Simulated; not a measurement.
Program: an electronic-structure code.

input.yaml

```yaml
crystal:
  periodic: [false, false, false]
  atoms:
    - { symbol: B, position_ang: [0.019648, -0.180485, -0.08936] }
    - { symbol: Cl, position_ang: [-0.039081, -0.505523, 1.66965] }
    - { symbol: C, position_ang: [1.391496, 0.017195, -0.80626] }
    - { symbol: H, position_ang: [2.024374, -0.875122, -0.673636] }
    - { symbol: H, position_ang: [1.269901, 0.211523, -1.880905] }
    - { symbol: H, position_ang: [1.944825, 0.854491, -0.351337] }
    - { symbol: O, position_ang: [-1.143262, -0.113948, -0.763321] }
    - { symbol: H, position_ang: [-1.914701, -0.254931, -0.202131] }
basis:
  gaussian: { orbitals: def2-SVP }
hamiltonian:
  xc: pbe0
  dispersion: d4
md:
  timestep: -0.5
  n_steps: 25
  ensemble: nve
  temperature: 1000.0
  initial_velocities: maxwell_boltzmann
  seed: 6338
```

Run as:

```bash
$ dft run input.yaml --threads 1 --pin off --max-ram 2048MiB --backend cpu --events-out ev --progress --plain --runs-dir out
```

Question: Does this input run?

Answer: The program refused the input.

```
Error: invalid value for `md.timestep`: must be finite and > 0; got -0.5 fs
```

Run time: the PBE0-D4/def2-SVP dynamics run behind this (8 atoms in its input) lasted 0.02 s of wall time on one thread of Arm Neoverse V2. The host was shared, so the time is rough. The program was a development build.
